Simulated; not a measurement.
Species: Ds. Configuration: [Rn] 5f14 6d9 7s1 (a chosen configuration; the ground configuration is not known). All-electron calculation, non-relativistic Kohn-Sham, revPBE, spin-polarised, spherical densities, point nucleus; open shells are filled with parallel spins first (spin-orbit coupling, left out, can overturn this in heavy ions); relativity is left out, which matters for an element this heavy. Program: a radial shooting solver on a logarithmic mesh with Libxc functionals.

Radial electron density D(r) = 4 pi r^2 rho(r):

r (bohr),D(r) (e/bohr),spin D(r)
0.0007585,5.913,0.0000893
0.00107,10.99,0.000166
0.001497,19.58,0.000294
0.002095,33.63,0.000500
0.002955,55.41,0.000807
0.004135,83.87,0.00117
0.005787,114.9,0.00146
0.008162,138.7,0.00137
0.01142,143.3,0.000682
0.01598,135.6,-0.0000492
0.02255,146.4,0.00160
0.03155,188.8,0.00883
0.04415,211.3,0.0217
0.06227,188.9,0.0351
0.08714,203.4,0.0313
0.1219,203.6,0.00190
0.172,156.8,0.0390
0.2407,169.1,0.0636
0.3368,94.65,0.00524
0.4751,70.35,0.160
0.6648,61.17,0.0172
0.9303,27.09,0.208
1.302,17.07,0.621
1.836,8.024,0.646
2.57,2.601,0.560
3.596,0.7473,0.365
5.072,0.1697,0.130
7.098,0.02541,0.0236
9.932,0.001643,0.00162

D(r) has 5 maxima, at r = 0.0104, 0.0424, 0.105, 0.229, 0.540 bohr, and minima at 0.0172, 0.0675, 0.175, 0.421 bohr, inside which lie 1.88, 11.32, 31.65, 61.90 electrons.

Time and hardware: the run behind this took 0.31 s of wall time on one thread (processor not recorded).
